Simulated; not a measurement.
Calculated with an electronic-structure code (gas phase, PBE0-D4/def2-TZVP geometries, no zero-point term in ΔE). CCSD(T)/CBS is the MP2 limit (def2-TZVPP, def2-QZVPP) plus CCSD(T) − MP2 in def2-TZVPP, frozen cores. This one scheme is used for every species. DFT in def2-TZVPP. B3LYP here is the variant with VWN-RPA as its local correlation; programs differ in this. For Br outer-core shells are correlated without core-valence functions, which leaves a few kJ/mol of doubt a bond. Scalar relativity is left out up to krypton. One conformer a species, not always the lowest.

`B[SiH2]CBr` + HBr → `BrC[SiH2]Br` + BH₃  (cleavage of the Si–B bond)

(1) Is it downhill or uphill in electronic energy at CCSD(T)/CBS, and by how much? (An estimate is asked.)

(2) What do these levels give: B3LYP-D4, ωB97X-V, r2SCAN, CCSD/def2-TZVPP, CCSD(T)/def2-TZVPP, HF/def2-QZVPP? (An estimate is asked.)

Largest T1 diagnostic among the species: 0.010.

Results:

(1) Computed: Downhill: ΔE = -120.3 kJ/mol.

(2) The program gave: B3LYP-D4 -116.2, ωB97X-V -116.0, r2SCAN -114.8, CCSD/def2-TZVPP -115.1, CCSD(T)/def2-TZVPP -114.5, HF/def2-QZVPP -131.1 kJ/mol.

From PBE to PBE0 (25 % exact exchange), in def2-TZVPP and without D4, ΔE moves by −7.1 kJ/mol.

Wall-clock times of runs on species here (2 to 10 atoms): PBE0-D4/def2-TZVPP single point (4 runs), 0.45 to 4 s each; CCSD(T)/def2-TZVPP single point (4 runs), 0.85 s to 3.4 min each. They ran on 2 to 4 threads of various AMD EPYC and Arm Neoverse processors (where recorded). Some hosts were shared with other jobs. The program was a development build.
